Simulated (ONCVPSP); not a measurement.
## Scattering properties, ONCV potential for Ac

Ac, optimised norm-conserving Vanderbilt (ONCV), made with ONCVPSP 4.0.1 (LDA (Perdew-Zunger), fully relativistic). Core [Xe] 4f14 5d10, reference 6s2 6p6 6d1 7s1.5 7p0.5. Waves: 6s+7s: rc 2.35 bohr, ncon 3, nbas 7, qcut 4.3 1/bohr, 2 projectors; 6p+7p: rc 2.70 bohr, ncon 4, nbas 7, qcut 4.6 1/bohr, 2 projectors; 6d: rc 2.85 bohr, ncon 5, nbas 9, qcut 3.1 1/bohr, 2 projectors, debl 1.8 Ha; f scattering state at 0.04 Ha: rc 2.85 bohr, ncon 3, nbas 8, qcut 4.2 1/bohr, 2 projectors, debl 1.9 Ha. Local part: polynomial inside 2.10 bohr (lpopt 5, dvloc0 0 Ha). Core correction: Teter function, fcfact 3, rcfact 1.3.

Open shells are filled in proportion to 2j + 1.

In the f channel the program set the typed energies aside and used -0.016, 1.884 Ha (j = l + 1/2; the other j can differ).

The phase is arctan(r·R′/R) of the radial function R(r), unwrapped; energies in Ha, scanned from -3 to 5 Ha. A pole is an energy at which the radial function vanishes at the test radius. The pseudo phase is shifted by a multiple of π to meet the all-electron one at the reference energy, and phase errors are pseudo minus all-electron; the curves can meet again beyond the range given. Levels narrower than the energy grid can be missing from the lists of poles.

```json
{"channel": "s", "radius (bohr)": "2.38", "reference energy (Ha)": "-0.16", "poles, all-electron": "-1.18, 3.90", "poles, pseudo": "-1.18, 2.43, 4.30", "unbroken range about the reference energy with phases within 0.05 rad": "below 2.1", "phase error 1 Ha above the reference energy (rad)": "-0.020"}
{"channel": "p3/2", "radius (bohr)": "2.73", "reference energy (Ha)": "-0.05", "poles, all-electron": "-0.32, 3.50", "poles, pseudo": "-0.32, 3.14, 4.93", "unbroken range about the reference energy with phases within 0.05 rad": "below 3.4", "phase error 1 Ha above the reference energy (rad)": "-0.006"}
{"channel": "p1/2", "radius (bohr)": "2.73", "reference energy (Ha)": "-0.07", "poles, all-electron": "-0.72, 2.91", "poles, pseudo": "-0.72, 2.75", "unbroken range about the reference energy with phases within 0.05 rad": "below 3.4", "phase error 1 Ha above the reference energy (rad)": "-0.007"}
{"channel": "d5/2", "radius (bohr)": "2.90", "reference energy (Ha)": "-0.10", "poles, all-electron": "0.69, 4.19", "poles, pseudo": "0.69, 3.84", "unbroken range about the reference energy with phases within 0.05 rad": "-2.8 to 4.1", "phase error 1 Ha above the reference energy (rad)": "-0.001"}
{"channel": "d3/2", "radius (bohr)": "2.90", "reference energy (Ha)": "-0.11", "poles, all-electron": "0.61, 4.06", "poles, pseudo": "0.61, 3.81", "unbroken range about the reference energy with phases within 0.05 rad": "below 4.3", "phase error 1 Ha above the reference energy (rad)": "-0.000"}
{"channel": "f7/2", "radius (bohr)": "2.90", "reference energy (Ha)": "-0.02", "poles, all-electron": "0.14, 2.35", "poles, pseudo": "0.14, 2.38", "unbroken range about the reference energy with phases within 0.05 rad": "below 0.6", "phase error 1 Ha above the reference energy (rad)": "+0.129"}
{"channel": "f5/2", "radius (bohr)": "2.90", "reference energy (Ha)": "-0.02", "poles, all-electron": "0.11, 2.32", "poles, pseudo": "0.11, 2.34", "unbroken range about the reference energy with phases within 0.05 rad": "below 0.5", "phase error 1 Ha above the reference energy (rad)": "+0.120"}
```

Note: no bound ghost flagged; GHOST(+) flagged for s at 70.7 eV.

Phases in the s channel:

```tsv
E (Ha)	all-electron	pseudo
-2.98	1.262	1.262
-2.76	1.221	1.221
-2.54	1.159	1.159
-2.32	1.049	1.048
-2.10	0.797	0.797
-1.88	0.001	0.000
-1.66	-1.050	-1.050
-1.44	-1.406	-1.406
-1.22	-1.552	-1.552
-1.00	-1.637	-1.637
-0.78	-1.701	-1.701
-0.56	-1.759	-1.759
-0.34	-1.819	-1.819
-0.12	-1.891	-1.891
0.10	-1.988	-1.988
0.32	-2.136	-2.137
0.54	-2.394	-2.398
0.76	-2.867	-2.882
0.98	-3.508	-3.536
1.20	-3.970	-3.998
1.42	-4.218	-4.245
1.64	-4.359	-4.387
1.86	-4.447	-4.481
2.08	-4.508	-4.554
2.30	-4.553	-4.630
2.52	-4.588	-4.867
2.74	-4.615	-7.579
2.96	-4.639	-7.708
3.18	-4.659	-7.753
3.40	-4.677	-7.781
3.62	-4.693	-7.803
3.84	-4.708	-7.821
4.06	-4.723	-7.838
4.28	-4.738	-7.853
4.50	-4.752	-7.867
4.72	-4.767	-7.882
4.94	-4.784	-7.897
```

The ONCVPSP run behind this took 10 s on one thread (processor not recorded).
